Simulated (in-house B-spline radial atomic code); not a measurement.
Successive ionisation energies of astatine; each step leads to the configuration of the next row (after the last: [Kr] 4d9). NIST's values go from ground level to ground level; the uncertainty of those that are theory runs from under 0.1 % in few-electron ions to several per cent in heavy many-electron ones. Computed with an all-electron radial atomic-structure program (B-spline basis): non-relativistic Hartree-Fock, average of the configuration, point nuclei.

This level leaves out relativity, spin-orbit splitting included, which matters for heavy ions.

```json
{"ion": "At29+", "configuration": "[Kr] 4d10 4f10", "ionisation energy (eV)": "1078.9", "tabulated value (eV)": "1050", "tabulated kind": "tabulated theory", "computed minus tabulated (eV)": "28.9", "highest orbital": "4f", "largest mean radius (bohr)": "0.39414"}
{"ion": "At30+", "configuration": "[Kr] 4d10 4f9", "ionisation energy (eV)": "1137.3", "tabulated value (eV)": "1120", "tabulated kind": "tabulated theory", "computed minus tabulated (eV)": "17.3", "highest orbital": "4f", "largest mean radius (bohr)": "0.39227"}
{"ion": "At31+", "configuration": "[Kr] 4d10 4f8", "ionisation energy (eV)": "?", "tabulated value (eV)": "?", "tabulated kind": "tabulated theory", "computed minus tabulated (eV)": "?", "highest orbital": "?", "largest mean radius (bohr)": "?"}
{"ion": "At32+", "configuration": "[Kr] 4d10 4f7", "ionisation energy (eV)": "1257.1", "tabulated value (eV)": "1250", "tabulated kind": "tabulated theory", "computed minus tabulated (eV)": "7.1", "highest orbital": "4f", "largest mean radius (bohr)": "0.3885"}
{"ion": "At33+", "configuration": "[Kr] 4d10 4f6", "ionisation energy (eV)": "1318.7", "tabulated value (eV)": "1320", "tabulated kind": "tabulated theory", "computed minus tabulated (eV)": "-1.3", "highest orbital": "4f", "largest mean radius (bohr)": "0.38659"}
{"ion": "At34+", "configuration": "[Kr] 4d10 4f5", "ionisation energy (eV)": "1381.3", "tabulated value (eV)": "1380", "tabulated kind": "tabulated theory", "computed minus tabulated (eV)": "1.3", "highest orbital": "4f", "largest mean radius (bohr)": "0.38468"}
{"ion": "At35+", "configuration": "[Kr] 4d10 4f4", "ionisation energy (eV)": "1444.9", "tabulated value (eV)": "1450", "tabulated kind": "tabulated theory", "computed minus tabulated (eV)": "-5.1", "highest orbital": "4f", "largest mean radius (bohr)": "0.38276"}
{"ion": "At36+", "configuration": "[Kr] 4d10 4f3", "ionisation energy (eV)": "1509.6", "tabulated value (eV)": "1510", "tabulated kind": "tabulated theory", "computed minus tabulated (eV)": "-0.4", "highest orbital": "4f", "largest mean radius (bohr)": "0.38084"}
{"ion": "At37+", "configuration": "[Kr] 4d10 4f2", "ionisation energy (eV)": "?", "tabulated value (eV)": "?", "tabulated kind": "tabulated theory", "computed minus tabulated (eV)": "?", "highest orbital": "?", "largest mean radius (bohr)": "?"}
{"ion": "At38+", "configuration": "[Kr] 4d10 4f1", "ionisation energy (eV)": "?", "tabulated value (eV)": "?", "tabulated kind": "tabulated theory", "computed minus tabulated (eV)": "?", "highest orbital": "?", "largest mean radius (bohr)": "?"}
{"ion": "At39+", "configuration": "[Kr] 4d10", "ionisation energy (eV)": "1960.2", "tabulated value (eV)": "1948", "tabulated kind": "tabulated theory", "computed minus tabulated (eV)": "12.2", "highest orbital": "4d", "largest mean radius (bohr)": "0.37507"}
```

(1) Fill in the row of At31+.

(2) Fill in the row of At37+.

(3) Fill in the row of At38+.

## Answers

(1) ionisation energy (eV): 1196.7; tabulated value (eV): 1180; computed minus tabulated (eV): 16.7; highest orbital: 4f; largest mean radius (bohr): 0.39039.

(2) ionisation energy (eV): 1575.3; tabulated value (eV): 1590; computed minus tabulated (eV): -14.7; highest orbital: 4f; largest mean radius (bohr): 0.37891.

(3) ionisation energy (eV): 1642.0; tabulated value (eV): 1650; computed minus tabulated (eV): -8.0; highest orbital: 4f; largest mean radius (bohr): 0.37699.

Time and hardware: 12 timed runs behind this needed 0.05 to 0.09 s of wall time each (median 0.08 s), on one thread (processor not recorded).
